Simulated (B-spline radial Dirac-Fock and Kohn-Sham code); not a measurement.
**Fr³⁷⁺: scattering cross sections and density moments**

System: francium as Fr³⁷⁺ in the configuration [Kr] 4d10 4f4.

The run's input, task.json:

```json
{"items": [{
  "Z": 87,
  "q": 37,
  "cfg": [[1, 0, 2], [2, 0, 2], [2, 1, 6], [3, 0, 2], [3, 1, 6], [3, 2, 10], [4, 0, 2], [4, 1, 6], [4, 2, 10], [4, 3, 4]],
  "A": 223,
  "rrms": 5.6951,
  "do": ["scatter"],
  "s": [0.0, 0.05, 0.1, 0.15, 0.2, 0.25, 0.3, 0.35, 0.4, 0.45, 0.5, 0.6, 0.7, 0.8, 0.9, 1.0, 1.1, 1.2, 1.4, 1.6, 1.8, 2.0, 2.5, 3.0, 3.5, 4.0, 5.0, 6.0],
  "pz": [0, 0.1, 0.13, 0.18, 0.24, 0.33, 0.44, 0.6, 0.81, 1.1, 1.5, 2.0, 2.7, 3.6, 4.8, 6.5, 8.7, 12.0, 16.0, 21.0, 29.0],
  "hv_scatter": [2000, 5000, 8047.8, 20000, 30000, 200000, 500000, 1000000]
}]}
```

Command: `python xray_run.py task.json out`

Calculated with an atomic code on a B-spline grid, using Dirac-Fock densities.

| Quantity | Value |
| --- | --- |
| Sum of ⟨r⟩ | 10.94 bohr |
| Sum of ⟨r²⟩ | 3.590 bohr² |
| Sum of ⟨1/r⟩ | 659.68 per bohr |
| Langevin diamagnetic susceptibility | -2.84 × 10⁻⁶ cm³/mol |
| Lamb shielding (α²/3)Σ⟨1/r⟩ | 11710 ppm |

Coherent scattering is the Thomson cross section weighted by f₀², without anomalous dispersion; incoherent scattering is Klein-Nishina weighted by S. The Lamb formula is the non-relativistic shielding expression. Electron correlation is left out. A dash stands where the photon energy is too low for the impulse approximation behind that column.

| hν (keV) | coherent (b) | incoherent (b) | incoherent per electron (b) |
| --- | --- | --- | --- |
| 2 | 1640 | – | – |
| 5 | 1530 | – | – |
| 8.0478 | 1355 | – | – |
| 20 | 697.3 | 7.945 | 0.159 |
| 30 | 438.1 | 11.43 | 0.229 |
| 200 | 22.90 | 17.72 | 0.354 |
| 500 | 4.278 | 13.82 | 0.276 |
| 1000 | 1.129 | 10.37 | 0.207 |

Incoherent scattering overtakes coherent scattering between 200 and 500 keV.
